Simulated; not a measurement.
The numbers below are computed, except where a source is named.
Problem. These are the eigenvalues of the occupied orbitals of an atom or ion with whole-number occupations (eV). Code: a radial shooting solver on a logarithmic mesh with Libxc functionals. Model: Dirac Kohn-Sham, PBE, spin-unpolarised, spherical densities, finite nucleus; Fermi nuclear charge, rms radius of each element as measured or else 0.836 A^(1/3) + 0.57 fm.

orbital  eigenvalue
1s1/2     -101101.3
2s1/2     -18478.72
2p1/2     -17797.31
2p3/2     -14888.56
3s1/2     -4557.760
3p1/2     -4245.856
3p3/2     -3585.861
3d3/2     -3077.369
3d5/2     -2939.815
4s1/2     -1102.799
4p1/2     -964.2787
4p3/2     -797.3273
4d3/2     -572.6592
4d5/2     -541.5909
4f5/2     -247.9201
4f7/2     -240.3011
5s1/2     -221.1367
5p1/2     -170.2198
5p3/2     -134.4670
5d3/2      -60.8434
5d5/2      -55.8791
6s1/2      -28.8166
6p1/2      -16.1578
6p3/2      -11.6064
6d3/2       -0.6591
6d5/2       -0.5818

Which element is it, and in what charge state? The configuration may be excited. Open shells, if any, are shared by 2j + 1.

Solution. Z = 87, francium, charge 0: Fr in [Rn] 6d1. The list shows which subshells hold electrons but not how many an open one holds; the 1s level, -3715.4 hartree, gives Z - s = 86.2 by -(Z - s)^2/2, which with screening and relativity narrows Z to a few neighbours, and the depths of the outer levels then fix element, charge and occupations together.

Run time: the run behind this took 0.2 s of wall time on one thread (processor not recorded).
